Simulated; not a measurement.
PBE-D3(BJ) against CCSD(T) for TaH5, multiplicity 1. Each level is taken at its own relaxed geometries (where no basis is named, def2-TZVP with def2 ECPs; no orbitals frozen; DFT functionals carry a dispersion term only where D3 is named).

The structure compared is the lowest at CCSD(T) among those that both levels reach and that pass the checks made (modes over 15 cm⁻¹, clear bonding, no singlet with degenerate open orbitals and, where defined, T1 under 0.022 for singlets or 0.03 for open shells and <S²> within 0.1 of the pure value). Its geometry at CCSD(T):

```xyz
6

Ta     0.2352     0.0000     0.0000
H     -0.5669    -0.0001     1.5712
H     -0.5669     0.0001    -1.5712
H      2.0324     0.0000     0.0000
H     -0.5669     1.5712    -0.0001
H     -0.5669    -1.5712     0.0001
```
Charge 0, spin multiplicity 1.

| quantity | HF | PBE-D3(BJ) | PBE0-D3(BJ) | MP2 | CCSD(T) | PBE-D3(BJ) − CCSD(T) |
|---|---|---|---|---|---|---|
| mean Ta–H bond (Å) | 1.773 | 1.770 | 1.761 | 1.762 | 1.771 | 0.000 |
| highest mode (cm⁻¹) | 2027 | 1889 | 1951 | 1999 | 1953 | -64 |
| harmonic zero-point energy (kcal/mol) | 20.56 | 19.31 | 19.83 | 20.37 | 19.99 | -0.68 |

The ab initio and DFT runs are restricted. Only some starts were tried; other isomers or loose complexes may lie lower. Modes are matched by rank, not by symmetry. 

CCSD(T) is a level with limits of its own, so these are differences from it and not errors. Differences are taken before rounding.
Like structures have the same bonds, angles within 12° and torsions within 30°; open shells and d-metal species must also agree within 0.045 Å and 12 % in the top mode, and such a diatomic may not be both longer by over 0.015 Å and stiffer by over 3 % at one level, to screen out the grossest mismatches of electronic state.
Spin–orbit coupling is left out, which matters for heavy atoms.
CCSD(T): Frozen orbitals beyond the core potentials: 0.
Bonds are judged by distance (1.2 times the sum of covalent radii, 1.32 for bridging hydrogen, 1.5 where pieces are held stiffly; atoms across a flat four-ring of two O, N, S or halogen bridges, and doubly bridged s-block atoms, are not joined).
